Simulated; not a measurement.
Values are calculated unless marked as measured or tabulated.
Species: the titanium ion Ti5+. Configuration: [Ne] 3s2 3p5. Code: a radial shooting solver on a logarithmic mesh with Libxc functionals. Model: non-relativistic Kohn-Sham, SCAN, spin-polarised, spherical densities, point nucleus; open shells are filled with parallel spins first; meta-GGA in the generalised Kohn-Sham scheme.

Normalised radial functions P(r) = r R(r), r in bohr:

r          2p up  2p down
0.003642  0.0042   0.0042
0.005138  0.0082   0.0082
0.007247  0.0160   0.0160
0.01031   0.0312   0.0312
0.01454   0.0593   0.0593
0.0205    0.1107   0.1106
0.02916   0.2039   0.2038
0.04113   0.3575   0.3572
0.05801   0.5963   0.5960
0.08249   0.9388   0.9382
0.1164    1.3356   1.3347
0.1641    1.6823   1.6813
0.2334    1.7999   1.7996
0.3292    1.5410   1.5417
0.4643    0.9848   0.9858
0.6603    0.4171   0.4160
0.9314    0.1087   0.1078
1.314     0.0140   0.0139
1.868     0.0006   0.0006
2.635     0.0000   0.0000

2p up: eigenvalue -530.51 eV, 0 radial nodes, <r> = 0.290 bohr, 90 % of the charge inside 0.476 bohr. 2p down: eigenvalue -529.91 eV, 0 radial nodes, <r> = 0.290 bohr, 90 % of the charge inside 0.476 bohr.

Time and hardware: the run behind this took 0.17 s on one thread (processor not recorded).
